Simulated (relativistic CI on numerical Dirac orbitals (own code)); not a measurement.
Calculated at this level of theory: Dirac-Coulomb-Breit CI, KLI orbitals optimised for each configuration, model QED (radiative potential, 1s self-energy scaled to tabulated hydrogen-like ionisation energies), unscaled Slater integrals (own radial code, finite nucleus).

Configurations in the expansion: 1s², 1s2s, 1s2p, 1s3s, 1s3p, 1s3d, 1s4s, 1s4p, 1s4d, 1s4f, 1s5s, 1s5p, 1s5d, 1s5f, 1s5g, 1s6s, 1s6p, 1s6d, 2s². Levels of other configurations are missing.

At this charge energies of transitions that change n are usually good to better than 1 %, and those within a shell (Δn = 0) to a few per cent.

Outline of the computed level scheme of Bh CVI. Lowest level of each configuration: 1s² ¹S0 at 0 eV; 1s2s ³S1 at 137915 eV; 1s2p ³P°1 at 138012 eV; 1s3s ³S1 at 166513 eV; 1s3p ³P°1 at 166530 eV; 1s3d ³D2 at 169361 eV; 1s4s ³S1 at 176055 eV; 1s4p ³P°1 at 176061 eV; 1s4d ³D2 at 177232 eV.

Some strong electric-dipole decays among the lowest 27 levels: 1s2p ¹P°1 → 1s² ¹S0 (8.6e+16 s⁻¹); 1s2p ³P°1 → 1s² ¹S0 (5.6e+16 s⁻¹); 1s3p ¹P°1 → 1s² ¹S0 (2.6e+16 s⁻¹); 1s3p ³P°1 → 1s² ¹S0 (1.1e+16 s⁻¹); 1s4p ¹P°1 → 1s² ¹S0 (1.1e+16 s⁻¹); 1s3d ³D2 → 1s2p ³P°1 (8.6e+15 s⁻¹); 1s3d ³D3 → 1s2p ³P°2 (7.9e+15 s⁻¹); 1s3d ¹D2 → 1s2p ¹P°1 (7.1e+15 s⁻¹).

LS names give the leading component of a level, which can be under half, so a name can repeat, a term be missing and a line seem to break the LS rules.

Run time: a run of the calculation behind this took 1.6 s (wall time) on one thread (processor not recorded).
